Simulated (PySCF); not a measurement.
# C3H13N2Si2: g tensor and hyperfine couplings

Compound: C3H13N2Si2 (doublet state).
SMILES with atom numbers: `[CH3:1][NH:2][SiH:3][CH2:4][CH2:5][SiH2:6][NH2:7]` (hydrogens: H8, H9, H10 on C1; H11 on N2; H12 on Si3; H13, H14 on C4; H15, H16 on C5; H17, H18 on Si6; H19, H20 on N7)

Structure used (GFN2-xTB), in Å, numbered top down from 1:
```
atom  x, y, z in Å
C1    -3.0804    0.3915    1.0940
N2    -2.4036   -0.7861    0.6149
Si3   -0.6887   -0.8692    0.3464
C4    -0.2209    0.5305   -0.8532
C5     1.1570    0.3394   -1.4797
Si6    2.6149    0.5849   -0.2902
N7     2.5727   -0.6679    0.8909
H8    -3.0503    0.4833    2.1868
H9    -4.1278    0.3770    0.7821
H10   -2.6059    1.2709    0.6647
H11   -2.8518   -1.6275    0.9450
H12   -0.5452   -2.2021   -0.2646
H13   -0.9792    0.5599   -1.6452
H14   -0.2535    1.5028   -0.3579
H15    1.2088   -0.6515   -1.9361
H16    1.2733    1.0538   -2.2993
H17    3.8487    0.6330   -1.1012
H18    2.4947    1.8364    0.4629
H19    3.2575   -0.6634    1.6285
H20    2.3745   -1.6135    0.6082
```

The hyperfine couplings belong to this conformer and change with its torsions.

Method used: PySCF 2.14.0, UKS B3LYP, pcH-1 on C H N Si, non-relativistic, mean-field spin-orbit, GIAO. One conformer (not necessarily the lowest) at the GFN2-xTB geometry, without solvent, vibrations or thermal averaging. The geometry wasn't refined by DFT: couplings that depend on bond lengths, twists or pyramidal angles can differ widely from those at the functional's own minimum, by a factor of two or more for some ions and for spin on atoms past the first row. Stability of the SCF solution: not tested.

* g1, g2, g3: 2.00203, 2.00250, 2.00310
* g_iso: 2.00254
* Form of g: rhombic: the two nearest values differ by 44 % of g3 − g1
* ⟨S²⟩: 0.7520 (exact 0.7500)
* Total energy: -810.68072 Eh

Hyperfine couplings atom by atom, in G; T1 to T3 are the principal values of the dipolar part (MHz turned into gauss with g_iso; 10 G = 1 mT):

```json
{"atom": "C1", "isotope": "13C", "a_iso": "-0.8", "of which spin–orbit": "0.0", "T1": "-0.4", "T2": "-0.2", "T3": "0.5", "Mulliken spin population": "-0.01"}
{"atom": "N2", "isotope": "14N", "a_iso": "2.6", "of which spin–orbit": "0.0", "T1": "-3.6", "T2": "-3.5", "T3": "7.1", "Mulliken spin population": "0.15"}
{"atom": "Si3", "isotope": "29Si", "a_iso": "-189.2", "of which spin–orbit": "0.3", "T1": "-49.1", "T2": "24.3", "T3": "24.8", "Mulliken spin population": "0.74"}
{"atom": "C4", "isotope": "13C", "a_iso": "19.4", "of which spin–orbit": "0.0", "T1": "-2.4", "T2": "-2.1", "T3": "4.5", "Mulliken spin population": "0.04"}
{"atom": "C5", "isotope": "13C", "a_iso": "-0.6", "of which spin–orbit": "0.0", "T1": "-0.2", "T2": "-0.2", "T3": "0.4", "Mulliken spin population": "0.00"}
{"atom": "Si6", "isotope": "29Si", "a_iso": "0.1", "of which spin–orbit": "0.0", "T1": "-0.2", "T2": "0.0", "T3": "0.2", "Mulliken spin population": "0.00"}
{"atom": "N7", "isotope": "14N", "a_iso": "5.6", "of which spin–orbit": "0.0", "T1": "-0.4", "T2": "-0.4", "T3": "0.8", "Mulliken spin population": "0.01"}
{"atom": "H8", "isotope": "1H", "a_iso": "6.0", "of which spin–orbit": "0.0", "T1": "-1.0", "T2": "-0.5", "T3": "1.5", "Mulliken spin population": "0.02"}
{"atom": "H9", "isotope": "1H", "a_iso": "3.4", "of which spin–orbit": "0.0", "T1": "-0.7", "T2": "-0.6", "T3": "1.3", "Mulliken spin population": "0.00"}
{"atom": "H10", "isotope": "1H", "a_iso": "0.5", "of which spin–orbit": "0.0", "T1": "-0.9", "T2": "-0.5", "T3": "1.5", "Mulliken spin population": "0.00"}
{"atom": "H11", "isotope": "1H", "a_iso": "-4.7", "of which spin–orbit": "0.0", "T1": "-4.2", "T2": "-1.1", "T3": "5.3", "Mulliken spin population": "-0.01"}
{"atom": "H12", "isotope": "1H", "a_iso": "33.1", "of which spin–orbit": "0.0", "T1": "-2.5", "T2": "-0.3", "T3": "2.8", "Mulliken spin population": "0.04"}
{"atom": "H13", "isotope": "1H", "a_iso": "12.5", "of which spin–orbit": "0.0", "T1": "-1.6", "T2": "0.0", "T3": "1.6", "Mulliken spin population": "0.02"}
{"atom": "H14", "isotope": "1H", "a_iso": "0.5", "of which spin–orbit": "0.0", "T1": "-1.7", "T2": "-1.0", "T3": "2.7", "Mulliken spin population": "0.00"}
{"atom": "H15", "isotope": "1H", "a_iso": "0.0", "of which spin–orbit": "0.0", "T1": "-0.7", "T2": "-0.6", "T3": "1.2", "Mulliken spin population": "0.00"}
{"atom": "H16", "isotope": "1H", "a_iso": "0.5", "of which spin–orbit": "0.0", "T1": "-0.5", "T2": "-0.3", "T3": "0.8", "Mulliken spin population": "0.00"}
{"atom": "H17", "isotope": "1H", "a_iso": "0.0", "of which spin–orbit": "0.0", "T1": "-0.3", "T2": "-0.2", "T3": "0.4", "Mulliken spin population": "0.00"}
{"atom": "H18", "isotope": "1H", "a_iso": "-0.1", "of which spin–orbit": "0.0", "T1": "-0.4", "T2": "-0.4", "T3": "0.8", "Mulliken spin population": "0.00"}
{"atom": "H19", "isotope": "1H", "a_iso": "0.8", "of which spin–orbit": "0.0", "T1": "-0.9", "T2": "-0.5", "T3": "1.4", "Mulliken spin population": "0.00"}
{"atom": "H20", "isotope": "1H", "a_iso": "-0.3", "of which spin–orbit": "0.0", "T1": "-1.5", "T2": "-0.2", "T3": "1.7", "Mulliken spin population": "0.00"}
```

The Mulliken spin populations are largest on Si3 (+0.74) and N2 (+0.15). The angles at Si3 add up to 321.9°, so it is pyramidal.

Axes: g3 points within 15° of the N2–Si3 bond.

Under fast tumbling the dipolar parts average out, and these isotropic splittings remain: 1 × 1H (H12, I = 1/2, 2 lines) with 3.31 mT, 2 × 1H (H13/H14, I = 1/2, 3 lines) with 0.65 mT, 1 × 14N (N7, I = 1, 3 lines) with 0.56 mT, 1 × 1H (H11, I = 1/2, 2 lines) with 0.47 mT, 3 × 1H (H8/H9/H10, I = 1/2, 4 lines) with 0.33 mT and 1 × 14N (N2, I = 1, 3 lines) with 0.26 mT.

Means are taken over nuclei equivalent by connectivity, which assumes that they swap fast. The three 1H nuclei of mean +9.2 MHz run from 1.4 to 16.8 MHz in the frozen geometry. The 1H value of +18.2 MHz is a mean of couplings from 1.4 to 34.9 MHz in this one geometry, not an average over conformers.

The 13C coupling of C4 (54.5 MHz) shows only in satellite lines or after enrichment, since that isotope makes up about 1.07 % of natural carbon.

The 29Si coupling of Si3 (-530.2 MHz) shows only in satellite lines or after enrichment, since that isotope makes up about 4.7 % of natural silicon.

The spin density at the nucleus, in bohr⁻³, is negative for H11 (-0.0029), C1 (-0.0021) and C5 (-0.0016), for instance. A restricted open-shell determinant has no negative spin density anywhere; here it arises because α and β orbitals differ (spin polarisation).

Time: 2.0 min wall (grids of density and orbitals included); peak memory 1.0 GiB. Hardware: an Arm Neoverse V2 with one thread, no GPU, shared host with 96 logical CPUs at a one-minute load of 53.
